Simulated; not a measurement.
CH6AlFSn, SMILES `[CH3][SnH2][AlH][F]`. Charge 0, multiplicity 1. Sn takes the def2 core potential. All single points use the PBE0-D4/def2-TZVP geometry. It is one conformer, not always the lowest.

```xyz
10

C    -0.493    1.353   -1.118
Sn   -0.495    0.158    0.670
Al    1.218   -1.868    0.561
F     1.271   -2.872    1.873
H    -0.769    0.743   -1.978
H    -1.211    2.166   -1.014
H     0.498    1.774   -1.287
H    -0.133    1.189    1.992
H    -2.094   -0.409    0.923
H     2.208   -2.234   -0.622
```

**Question.** What is the dipole moment at r2SCAN/def2-TZVPP? (Best estimate.)

**Answer.** The program gave: 1.95 D, with components (0.00, 1.11, -1.60) D in this frame, pointing from negative to positive charge.

**Question.** And with PBE, B3LYP, ωB97M-V? (An estimate is asked.)

**Answer.** Computed: PBE 1.97 D, B3LYP 1.99 D, ωB97M-V 1.90 D.

**Question.** Give the Mulliken charges with r2SCAN, B3LYP, PBE in def2-TZVPP. (Estimate.)

**Answer.** The program gave:
```csv
atom,r2SCAN,B3LYP,PBE
C1,-0.47,-0.57,-0.56
Sn2,0.31,0.41,0.34
Al3,0.63,0.56,0.50
F4,-0.36,-0.35,-0.31
H5,0.09,0.12,0.12
H6,0.10,0.12,0.13
H7,0.09,0.12,0.12
H8,-0.13,-0.14,-0.12
H9,-0.13,-0.14,-0.12
H10,-0.15,-0.13,-0.11
```

B3LYP here is the variant with VWN-RPA as its local correlation; programs differ in this.

Wall-clock times of runs on this molecule (10 atoms): PBE0-D4/def2-TZVPP single point, 1.9 s; B97M-V/def2-TZVPP single point, 4.5 s; wB97M-V/def2-TZVPP single point, 6.5 s; PBE0-D4/def2-TZVP relaxation, 15 s; PBE0-D4/def2-TZVP vibrational analysis, 82 s. They ran on 4 threads of Intel Xeon Platinum 8488C. The hosts were shared, and the program was a development build.
